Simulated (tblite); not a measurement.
C4H12FPSi2.
Cartesian coordinates in Å at the GFN2-xTB level; atoms count from 1:
```xyz
20
C4H12FPSi2 angstrom
F     -1.7269    0.2701   -2.2270
C     -2.0946   -0.5542   -1.1841
C     -2.7407    0.1528    0.0063
C     -1.7977   -0.6208    0.9389
C     -0.9508   -1.0187   -0.2845
Si     0.6073    0.0491   -0.5155
P      1.8502   -0.2669    1.3143
Si     3.8255    0.4469    0.5788
H     -2.6970   -1.3506   -1.6309
H     -3.8085   -0.0058    0.1398
H     -2.5319    1.2198   -0.0148
H     -1.2878   -0.0333    1.7009
H     -2.2825   -1.4720    1.4144
H     -0.7216   -2.0825   -0.3609
H      1.2353   -0.3091   -1.7925
H      0.2680    1.4735   -0.5114
H      2.0978   -1.6075    1.0978
H      4.8287   -0.0183    1.5356
H      4.1599   -0.0519   -0.7575
H      3.7619    1.9062    0.5492
```

Method: GFN2-xTB as coded in tblite; computed harmonic values from a numerical Hessian at the method's own geometry, unscaled. Errors from tens to a few hundred cm⁻¹ against measured bands are possible. Modes of hydrogen on phosphorus and silicon can be 10 to 20 % off. One conformer, not necessarily the lowest.

Harmonic wavenumbers (cm⁻¹): 25.1, 39.9, 62.7, 83.6, 96.8, 121.8, 147.1, 264.5, 386.5, 424.0, 438.8, 463.1, 483.8, 508.9, 531.7, 565.0, 648.3, 669.5, 694.6, 705.0, 742.4, 755.4, 767.7, 774.6, 788.7, 817.4, 914.6, 994.1, 1013.5, 1030.6, 1044.3, 1104.8, 1128.4, 1169.3, 1202.5, 1216.2, 1233.7, 1248.4, 1255.1, 1307.5, 1460.8, 1486.0, 2215.1, 2236.8, 2252.0, 2262.2, 2276.6, 2332.5, 2934.9, 2959.5, 2989.6, 3004.3, 3016.9, 3030.7.

A = 2778, B = 528.9, C = 470.7 MHz; mass 166.020 u (most abundant isotopes); point group C1, symmetry number 1.

Q: What is the zero-point energy?

A: ½Σν̃ = 31164 cm⁻¹ = 89.10 kcal/mol.

Q: What is S at 298.15 K and 1 bar for an ideal gas of classical rigid rotors and harmonic oscillators?

A: Translation 41.26, rotation 30.52, vibration 40.06: S = 111.8 cal/(mol K).

Q: And Cp and H(298.15 K) − H(0)?

A: Cp = 45.38 cal/(mol K), of which vibrations give 37.44 (their classical limit is 54 R = 107.3); H(298.15 K) − H(0) = 8.14 kcal/mol without the zero-point energy, 5.77 from vibrations.

Q: How do the functions run with temperature in this model?

A: 
```csv
T (K),S (cal/(mol K)),Cp (cal/(mol K)),H − H(0) (kcal/mol),G − H(0) (kcal/mol),ln q(vib)
150,87.8,26.9,2.80,-10.37,5.42
250,104.4,39.4,6.10,-20.00,8.84
400,126.8,56.6,13.35,-37.36,13.71
600,153.0,72.6,26.39,-65.41,19.94
900,185.5,87.3,50.56,-116.36,28.52
```

q(vib) and H(0) count from the zero-point level.

Q: What must be added to the electronic energy to get the Gibbs energy at 298.15 K and 1 bar?

A: ZPE + [H(298.15 K) − H(0)] − T·S = 89.10 + 8.14 − 33.34 = 63.90 kcal/mol.

Hindered rotation and anharmonicity are outside this model. Other conformers, if any are populated, would add a mixing term that is left out. The structure is chiral; the term R ln 2 for an equal mix with its mirror image is left out.

Time and hardware: the GFN2-xTB harmonic vibrations run behind this (20 atoms in its input) took 1.7 s of wall time on one thread of Arm Neoverse N1. The host was shared, so the time is rough.
